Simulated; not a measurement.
Mulliken charges of `C#CC[SiH3]` from ωB97M-V/def2-TZVPP (PBE0-D4/def2-TZVP geometry).

| atom | x (Å) | y (Å) | z (Å) | charge (e) |
| --- | --- | --- | --- | --- |
| C1 | -1.356 | 1.268 | -1.466 | -0.012 |
| C2 | -0.378 | 0.865 | -0.895 | -0.287 |
| C3 | 0.759 | 0.338 | -0.176 | -0.336 |
| Si4 | 0.228 | -1.034 | 1.014 | 0.197 |
| H5 | -2.213 | 1.634 | -1.979 | 0.236 |
| H6 | 1.502 | -0.067 | -0.871 | 0.134 |
| H7 | 1.254 | 1.129 | 0.397 | 0.134 |
| H8 | -0.400 | -2.142 | 0.251 | -0.018 |
| H9 | -0.741 | -0.494 | 1.999 | -0.018 |
| H10 | 1.426 | -1.548 | 1.731 | -0.028 |

Problem. By hand: the dipole of these point charges (1 e Å = 4.8032 D).

Solution. Σ q r = (-0.258, 0.038, -0.086) e Å, of length 0.275 e Å = 1.32 D.

Problem. How does the dipole of the full density compare? (Estimate.)

Solution. Computed: (0.138, 0.000, 0.027) e Å, 0.68 D; the point charges give 1.94 times that, at 169° from its direction, so they point the opposite way.

Point charges leave out the atoms' own dipoles, such as those of lone pairs, and Mulliken's split depends on the basis, so the two needn't agree.

Wall times of runs on this molecule (10 atoms): PBE0-D4/def2-TZVPP single point, 2.4 s; B97M-V/def2-TZVPP single point, 6.5 s; wB97M-V/def2-TZVPP single point, 8.5 s; PBE0-D4/def2-TZVP relaxation, 17 s; PBE0-D4/def2-TZVP vibrational analysis, 1.9 min. They ran on 2 threads of AMD EPYC 9R14. The hosts were shared, so the times are rough. The program was a development build.
